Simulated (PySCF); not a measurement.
A species of formula C5H8F3PS has this rotational fingerprint, computed with PBE0/pcSseg-1 in PySCF (dipole) on a GFN2-xTB geometry, gas phase:

| Property | Result |
| --- | --- |
| Rotational constants | A = 1548, B = 537.2, C = 505.2 MHz |
| Dipole components | \|μa\| = 1.01 D, \|μb\| = 3.05 D, \|μc\| = 2.23 D |
| Inertial defect | -266.89 u·Å² |
| κ | -0.94 |

Problem. Which candidate fits, each taken in the one conformer that was computed?
A. `[CH3:1][P@:2](=[S:3])([CH:4]1[CH2:5][CH2:6]1)[C:7]([F:8])([F:9])[F:10]` with C1–P2–C4–C5 -15°
B. `[CH3:1][S:2][CH2:3][P:4]([CH3:5])[C:6]([F:7])=[C:8]([F:9])[F:10]` with C1–S2–C3–P4 174°, S2–C3–P4–C5 52°, C3–P4–C6–F7 128°
C. `[CH3:1]/[CH:2]=[CH:3]/[P@@:4]([CH3:5])(=[S:6])[C:7]([F:8])([F:9])[F:10]` with C2–C3–P4–C5 -134°
D. `[CH3:1][CH2:2][CH2:3][P@H:4](=[S:5])[C:6]([F:7])=[C:8]([F:9])[F:10]` with C1–C2–C3–P4 -61°, C2–C3–P4–S5 -48°, C3–P4–C6–F7 43°
E. `[F:1][C:2]([F:3])([F:4])[P:5]1[CH2:6][CH2:7][S:8][CH2:9][CH2:10]1` with C2–P5–C6–C7 163°, P5–C6–C7–S8 -72°, C6–C7–S8–C9 62°, C7–S8–C9–C10 -62°
F. `[CH3:1][C@H:2]1[CH2:3][P@:4](=[S:5])([C:6]([F:7])([F:8])[F:9])[CH2:10]1` with C1–C2–C3–P4 133°, C2–C3–P4–S5 -138°, C3–P4–C10–C2 10°, C1–C2–C10–P4 -133°

Solution. D. It is CCC[P@H](=S)C(F)=C(F)F, a near-prolate asymmetric top, point group C1. The candidates at the same level (rigid rotor, commonest isotopes):

```json
{"SMILES": "CCC[P@H](=S)C(F)=C(F)F", "A (MHz)": "1548", "B (MHz)": "537.2", "C (MHz)": "505.2", "μa (D)": "1.01", "μb (D)": "3.05", "μc (D)": "2.23", "Δ (u·Å²)": "-266.89", "point group": "C1", "rotor": "near-prolate asymmetric top"}
{"SMILES": "FC(F)(F)P1CCSCC1", "A (MHz)": "2029", "B (MHz)": "602.3", "C (MHz)": "548.2", "μa (D)": "1.30", "μb (D)": "0.00", "μc (D)": "0.72", "Δ (u·Å²)": "-166.27", "point group": "Cs", "rotor": "near-prolate asymmetric top"}
{"SMILES": "CSCP(C)C(F)=C(F)F", "A (MHz)": "1116", "B (MHz)": "745.7", "C (MHz)": "571.5", "μa (D)": "2.52", "μb (D)": "0.16", "μc (D)": "1.05", "Δ (u·Å²)": "-246.22", "point group": "C1", "rotor": "asymmetric top"}
{"SMILES": "C/C=C/[P@@](C)(=S)C(F)(F)F", "A (MHz)": "1180", "B (MHz)": "736.7", "C (MHz)": "616.2", "μa (D)": "2.64", "μb (D)": "2.22", "μc (D)": "2.87", "Δ (u·Å²)": "-294.00", "point group": "C1", "rotor": "asymmetric top"}
{"SMILES": "C[C@H]1C[P@](=S)(C(F)(F)F)C1", "A (MHz)": "1250", "B (MHz)": "845.0", "C (MHz)": "617.5", "μa (D)": "4.06", "μb (D)": "2.18", "μc (D)": "0.00", "Δ (u·Å²)": "-183.97", "point group": "Cs", "rotor": "asymmetric top"}
{"SMILES": "C[P@](=S)(C1CC1)C(F)(F)F", "A (MHz)": "1161", "B (MHz)": "907.7", "C (MHz)": "689.1", "μa (D)": "3.01", "μb (D)": "3.15", "μc (D)": "1.74", "Δ (u·Å²)": "-258.69", "point group": "C1", "rotor": "asymmetric top"}
```

`C/C=C/[P@@](C)(=S)C(F)(F)F` has B 37 % too high; `C[P@](=S)(C1CC1)C(F)(F)F` has B 69 % too high; `FC(F)(F)P1CCSCC1` has A 31 % too high; `C[C@H]1C[P@](=S)(C(F)(F)F)C1` has B 57 % too high; `CSCP(C)C(F)=C(F)F` has B 39 % too high. No structure here is proved a minimum.

Time and hardware: 6 timed runs behind this (PBE0/pcSseg-1 NMR shielding; inputs of 18 atoms) took 49 s to 2.8 min of wall time each (median 69 s), on one thread of Arm Neoverse V1 (where recorded). Some hosts were shared, so the times are rough.
